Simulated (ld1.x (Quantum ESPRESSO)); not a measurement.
# mendelevium, TM: configuration errors across variants

```
Element                 : mendelevium (Md)
Generator               : ld1.x (Quantum ESPRESSO) 7.5
Type                    : norm-conserving Troullier–Martins (Kleinman–Bylander form)
Functional              : PBE
Relativity              : scalar-relativistic
Frozen core             : [Xe] 4f14 5d10
Valence charge          : 23
Reference configuration : 5f13 6s2 6p6 6d0 7s2 7p0
Partial waves           : 6p (bound): rc 2.20 bohr; 6d (bound, empty): rc 3.70 bohr; 5f (bound): rc 1.35 bohr; 6s (bound): rc 1.20 bohr
Local potential         : the s channel
Core correction         : none
```

Occupied shells without a wave of their own: 7s. They enter only through the test configuration that unscreens the potential.

All-electron excitation energies from the reference (eV): (1) 5f13 6s2 6p6 6d0 7s1 7p0 6.809; (2) 5f13 6s2 6p6 6d0 7s0 7p0 19.594; (3) 5f12 6s2 6p6 6d0 7s0 7p0 47.549; (4) 5f13 6s2 6p6 6d0.5 7s1.5 7p0 1.852; (5) 5f13 6s2 6p5 6d0 7s2 7p0 30.441; (6) 5f13 6s2 6p6 6d0 7s1 7p1 3.463; (7) 5f12 6s2 6p6 6d1 7s1 7p0 14.779.

For the base: The 7s level has no wave, so the channel is fitted at the deeper level alone: the likely source of the large errors.

1 further variants failed, have other tests or too few solved ones, and are left out.

The file “all radii scaled by about 1.40 (s 1.68, p 3.08, d 5.20, f 1.90 bohr)” misses its own reference levels by 0.4 eV.

Errors AE − PS in meV (a dash: test not solved or not reliable):

| change | (1) | (2) | (3) | (4) | (5) | (6) | (7) | bound ghosts |
| --- | --- | --- | --- | --- | --- | --- | --- | --- |
| base | -79 | -208 | -246 | -29 | -67 | -43 | -101 | none |
| all radii scaled by about 0.84 (s 1.00, p 1.86, d 3.12, f 1.14 bohr) | -264 | -700 | -1075 | -96 | -67 | -206 | -303 | none |
| all radii scaled by about 0.92 (s 1.10, p 2.02, d 3.40, f 1.24 bohr) | -123 | -325 | -448 | -45 | -68 | -84 | -141 | none |
| all radii scaled by about 1.07 (s 1.28, p 2.34, d 3.94, f 1.44 bohr) | -76 | -201 | -218 | -28 | -67 | -35 | -109 | none |
| all radii scaled by about 1.22 (s 1.46, p 2.68, d 4.50, f 1.64 bohr) | -182 | -478 | -617 | -66 | -67 | -110 | -327 | none |
| all radii scaled by about 1.30 (s 1.56, p 2.86, d 4.82, f 1.76 bohr) | -281 | -739 | -1005 | -103 | -65 | -187 | -520 | none |
| all radii scaled by about 1.40 (s 1.68, p 3.08, d 5.20, f 1.90 bohr) | -540 | -1419 | -2038 | -200 | -58 | -398 | -930 | none |

Give the same row for: all radii scaled by about 1.15 (s 1.38, p 2.54, d 4.26, f 1.56 bohr).

-102, -269, -305, -37, -68, -50, -196; bound ghosts: none.

Time and hardware: 8 timed runs behind this needed 3.8 to 5.6 s of wall time each (median 3.9 s), on one thread (processor not recorded).
